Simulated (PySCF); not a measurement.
# Spin states and ions at one geometry of Bi(CH3)I2

PySCF 2.14.0, RKS B3LYP, Bi def2-SVP with ECP60, C def2-SVP, H def2-SVP, I def2-SVP with ECP28; non-relativistic Hamiltonian with scalar-relativistic core potentials where named; density fitting; no spin-orbit coupling; singlets restricted, open shells unrestricted. The geometry is relaxed for charge 0, singlet, vacuum:

```xyz
7

Bi    0.6538    0.0000    0.8789
C     2.6631    0.0000   -0.2343
H     2.4606    0.0000   -1.3126
H     3.2169    0.9054    0.0530
H     3.2169   -0.9054    0.0530
I    -0.3847    2.2480   -0.5638
I    -0.3847   -2.2480   -0.5638
```

Energies count from the relaxed state; an electron taken off or put on is at rest in vacuum. Charges and spins are Mulliken's.

```csv
state,energy (eV),spin squared,charge on Bi1 (e),spin on Bi1 (e),dipole about the centre of mass (D)
"charge 0, singlet, vacuum",0.00,0.00,0.54,0.00,3.51
"charge 0, triplet, vacuum",3.22,2.00,0.26,0.77,0.84
"charge -1, doublet, vacuum",-1.04,0.75,0.20,0.75,2.60
```

Task: What does the state charge +1, doublet, vacuum give?

Result: energy (eV) 8.74, spin squared 0.76, charge on Bi1 (e) 0.66, spin on Bi1 (e) 0.02, dipole about the centre of mass (D) 3.22.

With an electron taken off (doublet) the charges change, summed by element, by Bi +0.12 e, C +0.02 e, H +0.16 e, I +0.70 e. The vertical ionisation energy is 8.74 eV, against −ε(HOMO) = 6.86 eV of the relaxed state. The level lies 1.9 eV too high, as is usual for semilocal functionals and global hybrids, which keep a self-interaction error.

With an electron put on (doublet) the charges change, summed by element, by Bi -0.34 e, C +0.03 e, H -0.14 e, I -0.54 e. The vertical electron affinity is 1.04 eV, against −ε(LUMO) = 2.86 eV of the relaxed state. The basis has no diffuse functions, which an added electron needs. The added electron's level lies above zero.

Open shells may have lower solutions than those found.

Timing: 5 timed runs behind this (inputs of 7 atoms) took 4.4 to 48 s of wall time each (median 7.4 s), on 2 threads of Arm Neoverse V1. The hosts were shared, so the times are rough.
